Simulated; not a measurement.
Species: Db. Configuration: [Rn] 5f14 6d2.5 7s2 7p0.5 (fractional occupations, a model configuration). Method: Dirac Kohn-Sham, BLYP, spin-unpolarised, spherical densities, finite nucleus; open shells fill j = l - 1/2 first; Fermi nuclear charge, rms radius 5.96 fm (estimated from 0.836 A^(1/3) + 0.57 fm); computed with a radial shooting solver on a logarithmic mesh with Libxc functionals.

Normalised radial functions P(r) = r R(r) (large component), r in bohr:

r	6p1/2	5f7/2
0.0006673	0.0190	0.0000
0.0007894	0.0217	0.0000
0.0009338	0.0248	0.0000
0.001105	0.0284	0.0000
0.001307	0.0325	0.0000
0.001546	0.0373	0.0000
0.001843	0.0432	0.0000
0.00218	0.0498	0.0000
0.002579	0.0575	0.0000
0.003051	0.0664	0.0000
0.003609	0.0768	0.0000
0.00427	0.0889	0.0000
0.005051	0.1027	0.0000
0.005975	0.1183	0.0000
0.007068	0.1356	0.0001
0.008361	0.1541	0.0002
0.00989	0.1732	0.0003
0.0117	0.1916	0.0005
0.01384	0.2072	0.0010
0.01637	0.2171	0.0017
0.01937	0.2176	0.0031
0.02291	0.2042	0.0055
0.02732	0.1704	0.0100
0.03232	0.1155	0.0172
0.03823	0.0379	0.0289
0.04522	-0.0579	0.0477
0.05349	-0.1601	0.0765
0.06328	-0.2484	0.1191
0.07485	-0.2959	0.1787
0.08855	-0.2758	0.2574
0.1047	-0.1727	0.3532
0.1239	0.0038	0.4577
0.1466	0.2094	0.5539
0.1734	0.3698	0.6161
0.2051	0.4042	0.6130
0.2426	0.2658	0.5161
0.287	-0.0207	0.3112
0.3395	-0.3486	0.0095
0.4049	-0.5710	-0.3662
0.4789	-0.5391	-0.7152
0.5665	-0.2443	-0.9849
0.6702	0.2168	-1.1266
0.7928	0.6779	-1.1301
0.9378	0.9900	-1.0211
1.109	1.0839	-0.8441
1.312	0.9802	-0.6440
1.552	0.7572	-0.4554
1.836	0.5057	-0.2988
2.172	0.2920	-0.1815
2.57	0.1447	-0.1015
3.04	0.0606	-0.0517
3.596	0.0210	-0.0237
4.254	0.0059	-0.0096
5.032	0.0013	-0.0034
6	0.0002	-0.0009
7.098	0.0000	-0.0002
8.396	0.0000	0.0000
9.932	0.0000	0.0000
11.75	0.0000	0.0000
13.9	0.0000	0.0000
16.44	0.0000	0.0000
19.45	0.0000	0.0000

6p1/2: eigenvalue -54.955 eV, 4 radial nodes at r = 0.0410, 0.124, 0.284, 0.622 bohr, <r> = 1.22 bohr, 90 % of the charge inside 1.76 bohr. 5f7/2: eigenvalue -21.719 eV, 1 radial node at r = 0.341 bohr, <r> = 0.916 bohr, 90 % of the charge inside 1.43 bohr.

The calculation behind this took 0.24 s of wall time on one thread (processor not recorded).
